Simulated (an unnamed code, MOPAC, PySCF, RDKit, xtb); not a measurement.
Complex: HF (SMILES F) (first 2 atoms) with C3H6O (SMILES CC(C)=O); geometry from B3LYP-D3(BJ)/def2-TZVP, rigid monomers moved along the line of their centres of mass till H2···O6 is 1.48 Å.
(charge 0, multiplicity 1):
```xyz
12

F      0.54772    -0.26638     0.36995
H     -0.02770    -0.29931     1.12957
C      1.35350     0.03174     3.39378
C     -0.13078    -0.21114     3.42104
C     -0.79491    -0.28238     4.76834
O     -0.78499    -0.34393     2.40116
H      1.54473     1.06142     3.71005
H      1.85998    -0.61776     4.11037
H      1.75545    -0.11475     2.39437
H     -1.87626    -0.29963     4.65862
H     -0.46737    -1.19216     5.27935
H     -0.48863     0.55889     5.39343
```

```csv
level,interaction energy (kJ/mol),cost
UFF,2052.3,-
GFN-FF,-26.4,-
AM1,43.5,-
PM3,22.3,-
PM6,-6.6,-
PM7,-3.8,-
GFN1-xTB,-43.3,-
GFN2-xTB,-48.2,-
HF/STO-3G (no counterpoise),-10.9,-
HF/3-21G (no counterpoise),-64.2,-
HF/6-31G*,-25.5,-
HF/6-31G* (no counterpoise),-38.1,-
HF/aug-cc-pVDZ,-33.7,-
PBE/def2-TZVPPD,-44.6,×1
PBE-D3(BJ)/def2-TZVPPD,-48.1,×1
PBE-D4/def2-TZVPPD,-47.7,×1
BP86/6-31G* (no counterpoise),-49.0,-
r2SCAN/def2-TZVPPD,-49.7,×2
r2SCAN-D3(BJ)/def2-TZVPPD,-50.9,×2
r2SCAN-D4/def2-TZVPPD,-50.7,×2
B3LYP/3-21G (no counterpoise),-78.4,-
B3LYP/6-31G*,-31.0,-
B3LYP/6-31G* (no counterpoise),-51.6,-
B3LYP/6-311+G** (no counterpoise),-43.7,-
B3LYP/def2-TZVPPD,-41.9,×2
B3LYP-D3(BJ)/def2-TZVPPD,-47.6,×2
B3LYP-D4/def2-TZVPPD,-46.7,×2
PBE0/def2-TZVPPD,-46.7,×2
PBE0-D3(BJ)/def2-TZVPPD,-49.9,×2
PBE0-D4/def2-TZVPPD,-49.5,×2
M06-2X/6-31G* (no counterpoise),-51.9,-
wB97X-V/def2-TZVPPD,-46.2,×4
wB97M-V/def2-TZVPPD,-45.1,×4
MP2/6-31G*,-20.1,-
MP2/6-31G* (no counterpoise),-43.2,-
MP2/aug-cc-pVDZ,-34.1,-
SCS-MP2/aug-cc-pVDZ,-29.4,-
CCSD/aug-cc-pVDZ,-32.9,-
CCSD(T)/aug-cc-pVDZ,-34.1,×20
```

The rows run from -78.4 (B3LYP/3-21G (no counterpoise)) to 2052.3 kJ/mol (UFF). In aug-cc-pVDZ the value moves HF -33.7, MP2 -34.1, CCSD -32.9, CCSD(T) -34.1, a shift of -0.4 from HF to CCSD(T). The dispersion term adds -3.6 in PBE-D3(BJ), -3.1 in PBE-D4, -1.2 in r2SCAN-D3(BJ). The 6 functionals in def2-TZVPPD without D3 or D4 span 7.8, from r2SCAN to B3LYP.

Counterpoise-corrected where a basis set is named; no monomer relaxation. Rows marked so take none. RDKit's UFF carries no charges.

Cores are frozen in the correlated methods. Rows in 3-21G, 6-311+G**, 6-31G*, STO-3G carry no dispersion term and start afresh at each structure (6-31G* with six Cartesian d functions). MP2/6-31G* freezes PySCF's default core. The state that AM1, PM3, PM6, PM7 reach isn't checked; PM7 holds dispersion and hydrogen-bond terms.

Run with the unnamed code (Gaussian orbitals); MOPAC for AM1, PM3, PM6, PM7 (differences of heats of formation); PySCF for 3-21G rows, 6-311+G** rows, 6-31G* rows, STO-3G rows, the dispersion terms; RDKit for the force fields; xtb for the GFN methods. Each number belongs to the level named beside it.

Costs are rough ratios of core time to PBE/def2-TZVPPD (about 14 s over the structures, on one shared machine); a dash marks a level with no comparable run of its own.

The unnamed code is a quantum-chemistry and plane-wave program.
